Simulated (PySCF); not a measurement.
Someone meant to run HF/def2-SVP, TDA (PySCF) on H2BClO (SMILES OBCl), singlet, at a GFN2-xTB geometry.

PySCF was given this input:
```python
from pyscf import gto, scf, tdscf

mol = gto.Mole()
mol.atom = '''
    B    -0.727717   -0.300901    0.019578
    H    -1.385759   -1.124098    0.525186
    Cl    0.944526   -0.147153    0.450629
    O    -1.285701    0.494780   -0.874105
    H    -0.746993    1.171970   -1.290925
'''
mol.basis = 'def2-svp'
mol.charge = 0
mol.spin = 0
mol.verbose = 4
mol.build()

mf = scf.RHF(mol)
mf.kernel()
td = mf.TDA()
td.nstates = 5
td.analyze()
td.kernel()
```

The log (banner, timings and long lists left out):

```
ecp = {}

******** <class 'pyscf.scf.hf.RHF'> ********
method = RHF
initial guess = minao
damping factor = 0
level_shift factor = 0
DIIS = <class 'pyscf.scf.diis.CDIIS'>
diis_start_cycle = 1
diis_space = 8
diis_damp = 0
SCF conv_tol = 1e-09
SCF conv_tol_grad = None
SCF max_cycles = 50
direct_scf = True
direct_scf_tol = 1e-13
Set gradient conv threshold to 3.16228e-05
Initial guess from minao.
init E= -560.408880559354
  HOMO = -0.405066589373129  LUMO = 0.0663583746591447  gap/eV = 12.82813
cycle= 1 E= -560.024018519819  delta_E= 0.385  |g|= 0.489  |ddm|= 2.07
  HOMO = -0.450552915381226  LUMO = 0.122002683413509  gap/eV = 15.58003
cycle= 2 E= -560.071418117578  delta_E= -0.0474  |g|= 0.246  |ddm|= 0.551
  HOMO = -0.454174424733329  LUMO = 0.138550769241631  gap/eV = 16.12887
cycle= 3 E= -560.083340693317  delta_E= -0.0119  |g|= 0.0448  |ddm|= 0.198
  HOMO = -0.456163487852999  LUMO = 0.144306651877388  gap/eV = 16.33962
cycle= 4 E= -560.083977432798  delta_E= -0.000637  |g|= 0.0115  |ddm|= 0.0566
  HOMO = -0.455122492708381  LUMO = 0.142661365072845  gap/eV = 16.26653
cycle= 5 E= -560.084026133649  delta_E= -4.87e-05  |g|= 0.00258  |ddm|= 0.0168
  HOMO = -0.455431114835966  LUMO = 0.142970190193539  gap/eV = 16.28333
cycle= 6 E= -560.084030062094  delta_E= -3.93e-06  |g|= 0.000767  |ddm|= 0.00526
  HOMO = -0.455464178630524  LUMO = 0.142911861379564  gap/eV = 16.28264
cycle= 7 E= -560.08403049316  delta_E= -4.31e-07  |g|= 0.00018  |ddm|= 0.00193
  HOMO = -0.455460010065089  LUMO = 0.142940431102961  gap/eV = 16.28331
cycle= 8 E= -560.084030520384  delta_E= -2.72e-08  |g|= 3.49e-05  |ddm|= 0.000483
  HOMO = -0.455461946797244  LUMO = 0.14293574518283  gap/eV = 16.28323
cycle= 9 E= -560.084030521317  delta_E= -9.33e-10  |g|= 8.67e-06  |ddm|= 7.84e-05
  HOMO = -0.455460586204447  LUMO = 0.142936118139078  gap/eV = 16.28320
Extra cycle  E= -560.084030521362  delta_E= -4.46e-11  |g|= 3.52e-06  |ddm|= 1.5e-05
converged SCF energy = -560.084030521362
Traceback (most recent call last):
  File "input.py", line 21, in <module>
  File "site-packages/pyscf/tdscf/rhf.py", line 416, in analyze
TypeError: unsupported operand type(s) for *: 'NoneType' and 'float'
```

### Question
What went wrong, and how is it mended?

### Answer
td.analyze() was called ahead of td.kernel(). The run stops with an error: `TypeError: unsupported operand type(s) for *: 'NoneType' and 'float'`. Mend: kernel first.
```diff
 td.nstates = 5
+td.kernel()
 td.analyze()
-td.kernel()
```
The mended run converges to -560.08403 Eh.
